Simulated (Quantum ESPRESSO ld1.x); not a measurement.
Task: Coherent X-ray form factor from a spherical all-electron density. Calculated with ld1.x of Quantum ESPRESSO 7.5: scalar-relativistic Kohn-Sham, LDA (Slater exchange, VWN5 correlation), spin-polarised, spherical densities, point nucleus.

| sin(theta)/lambda (1/angstrom) | f0 (electrons) |
|---|---|
| 0.05 | 77.659 |
| 0.1 | 76.656 |
| 0.15 | 75.046 |
| 0.2 | 72.913 |
| 0.25 | 70.363 |
| 0.3 | 67.513 |
| 0.4 | 61.375 |
| 0.5 | 55.299 |
| 0.6 | 49.796 |
| 0.8 | 41.094 |
| 1 | 34.819 |
| 1.25 | 28.751 |
| 1.5 | 23.844 |
| 2 | 17.300 |

The species is in the configuration that NIST lists as its ground one. Which atom or ion scatters so?

Result: The protactinium ion Pa13+, [Xe] 4f14 5d10. Extrapolating in s^2 from the first two rows gives f0(0) = 78.0, near the electron count 78; among species with that count, the fall with angle is slower the higher Z, and the table is that of Z = 91; from so few rows the species is fixed only to a neighbour or two.

Run time: the calculation behind this took 0.83 s of wall time on one thread (processor not recorded).
